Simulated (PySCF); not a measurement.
Molecule: SMILES FCCCBr, C$_{3}$H$_{6}$BrF.

Geometry:
```csv
atom,x (Å),y (Å),z (Å)
F1,-1.198,-0.331,1.615
C2,-1.302,0.115,0.319
C3,-0.098,-0.324,-0.486
C4,1.193,0.215,0.091
Br5,2.740,-0.374,-0.922
H6,-1.387,1.216,0.340
H7,-2.228,-0.294,-0.120
H8,-0.061,-1.424,-0.514
H9,-0.223,0.019,-1.526
H10,1.220,1.314,0.081
H11,1.342,-0.132,1.121
```

Geometry PBE0-D3(BJ)/def2-SVP throughout; GIAO in PySCF 2.14, gas phase, one conformer, non-relativistic; equivalent atoms averaged; basis pcSseg-2.

Question: How do the absolute shieldings σ depend on the functional? (ppm; last column core-seconds on 1 thread of an Arm Neoverse V1, shared host; the GGAs took longer than the global hybrids here, which isn't the general rule, and the cause wasn't traced)

Answer: 
```tsv
functional	kind	F1	C2	C3	C4	Br5	H6/H7	H10/H11	H8/H9	core-s
HF	Hartree–Fock	447.3	114.6	154.6	155.4	2501.7	27.62	28.41	29.79	30
LDA	LDA	411.5	89.3	137.0	137.1	2229.5	26.14	27.22	28.66	48
PBE	GGA	405.3	90.5	136.4	136.8	2246.8	26.65	27.68	29.12	57
BLYP	GGA	402.4	85.2	130.3	131.1	2202.0	26.84	27.85	29.31	58
BP86	GGA	406.8	90.6	136.4	136.2	2244.6	26.72	27.74	29.17	58
OPBE	GGA	408.1	98.5	144.5	142.4	2301.3	26.73	27.73	29.16	56
KT2	GGA	403.5	96.2	139.5	141.3	2287.5	26.68	27.64	29.09	58
KT3	GGA	402.1	95.9	139.2	139.6	2280.1	26.90	27.84	29.29	57
B97-D	GGA	407.2	91.7	136.5	135.0	2236.0	26.89	27.86	29.33	53
B3LYP	global hybrid	414.9	92.2	136.6	137.0	2272.6	26.99	27.94	29.37	47
PBE0	global hybrid	419.8	98.6	143.5	143.5	2329.5	26.89	27.84	29.24	48
mPW1PW91	global hybrid	420.0	98.0	143.0	142.6	2324.8	26.96	27.89	29.29	48
WP04	global hybrid	412.0	84.3	131.2	127.0	2202.2	27.38	28.26	29.64	37
B97-2	global hybrid	418.1	98.5	143.0	142.1	2314.6	27.01	27.94	29.36	36
BHandHLYP	global hybrid	429.2	101.0	144.0	144.4	2364.0	27.20	28.08	29.48	37
CAM-B3LYP	range-separated hybrid	422.8	95.8	141.0	142.9	2302.3	26.95	27.97	29.33	62
wB97X-D	range-separated hybrid	423.1	99.1	144.1	145.4	2323.8	27.05	28.06	29.39	51
LC-wPBE	range-separated hybrid	430.5	102.2	149.8	152.2	2353.9	26.98	28.12	29.37	64
```

Question: Which nucleus moves most, in ppm?

Answer: Br5 (bromine bonded to C): from 2202.0 ppm with BLYP to 2501.7 ppm with HF. The smallest spread is 1.14 ppm, at H8/H9. Proton shifts span only some 12 ppm, so a few tenths of a ppm matter as much there as several ppm in carbon.

Relativistic effects, spin–orbit coupling among them, are left out; they matter for Br and for the light atoms bonded to it.
